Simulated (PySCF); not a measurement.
A mixed set of molecules. The calculation used TDDFT CAM-B3LYP/def2-SVPD, vertical, gas phase, core orbitals frozen in the response (PySCF 2.14.0, density-fitted response routines). Geometries: PBE0-D3(BJ)/def2-SVP; one conformer of each isolated species. Triplets are in the Tamm–Dancoff approximation. Atoms past krypton carry core potentials; spin–orbit coupling is left out.

Question: Rank by computed lowest singlet excitation energy, highest first.
A. `CCO[Si@@H](C)O`
B. `C1CCNC1`
C. `O=C(Br)C1=CC(F)=CO1`
D. `C/C=C(\C)Cl`
E. `C=C[C@H](C)Cl`
F. `C=[CH][In]([CH2]C)[CH2]C`
G. `C[C@@H](CC(F)(F)F)C(=O)Cl`
H. `CC(C)=CCl`

Answer: A (7.48 eV), E (6.77 eV), H (6.52 eV), D (6.31 eV), B (6.14 eV), G (5.17 eV), C (4.45 eV), F (4.29 eV).

| SMILES | S1 (eV) | gap (eV) | HOMO (eV) | α (au) | f (S1) | S1 mainly |
| --- | --- | --- | --- | --- | --- | --- |
| CCO[Si@@H](C)O | 7.48 | 10.36 | -9.32 | 71.0 | 0.000 | H→L (83%) |
| C=C[C@H](C)Cl | 6.77 | 9.82 | -9.20 | 65.7 | 0.113 | H→L (54%) |
| CC(C)=CCl | 6.52 | 9.44 | -8.20 | 65.5 | 0.001 | H→L (42%) |
| C/C=C(\C)Cl | 6.31 | 9.49 | -8.23 | 65.7 | 0.000 | H→L+2 (46%) |
| C1CCNC1 | 6.14 | 9.35 | -8.04 | 54.9 | 0.013 | H→L (85%) |
| C[C@@H](CC(F)(F)F)C(=O)Cl | 5.17 | 10.01 | -10.24 | 78.8 | 0.000 | H→L (96%) |
| O=C(Br)c1cc(F)co1 | 4.45 | 7.55 | -9.03 | 89.0 | 0.000 | H-1→L (56%) |
| C=[CH][In]([CH2]C)[CH2]C | 4.29 | 7.51 | -7.90 | 112.1 | 0.000 | H→L (97%) |

H and L stand for HOMO and LUMO.

- `CCO[Si@@H](C)O`: Löwdin shares by element: HOMO oxygen 44% or more, carbon 21% or more, silicon 11% (atoms not listed hold the other 25%); LUMO oxygen 32%, silicon 29%, hydrogen 14% or more (atoms not listed hold the other 25%).
- `C=C[C@H](C)Cl`: Löwdin shares by element: HOMO carbon 66% or more, chlorine 20%; LUMO carbon 60% or more, chlorine 22% (atoms not listed hold the other 18%).
- `CC(C)=CCl`: Löwdin shares by element: HOMO carbon 60% or more, chlorine 27%; LUMO (one of a set within 0.03 eV) carbon 56% (atoms not listed hold the other 44%).
- `C/C=C(\C)Cl`: Löwdin shares by element: HOMO carbon 63% or more, chlorine 24%; LUMO (one of a set within 0.03 eV) carbon 65% or more, chlorine 11% (atoms not listed hold the other 24%).
- `C1CCNC1`: Löwdin shares by element: HOMO nitrogen 60%, carbon 16% or more, hydrogen 6% or more (atoms not listed hold the other 18%); LUMO carbon 46% (atoms not listed hold the other 54%).
- `C[C@@H](CC(F)(F)F)C(=O)Cl`: S1 has the pattern of n→π* at C=O.
- `O=C(Br)c1cc(F)co1`: Löwdin shares by element: HOMO carbon 65% or more, oxygen 7% or more (atoms not listed hold the other 28%); LUMO carbon 47% or more, oxygen 20% or more (atoms not listed hold the other 33%).
- `C=[CH][In]([CH2]C)[CH2]C`: Löwdin shares by element: HOMO carbon 55% or more, indium 17% (atoms not listed hold the other 27%); LUMO indium 51%, carbon 30% or more (atoms not listed hold the other 19%).

Cost: 8 timed runs behind this (TDDFT CAM-B3LYP/def2-SVPD; inputs of 11 to 20 atoms) took 30 s to 11 min of wall time each (median 76 s), on one thread of various AMD EPYC, Arm Neoverse and Intel Xeon processors (where recorded). Some hosts were shared, so the times are rough.
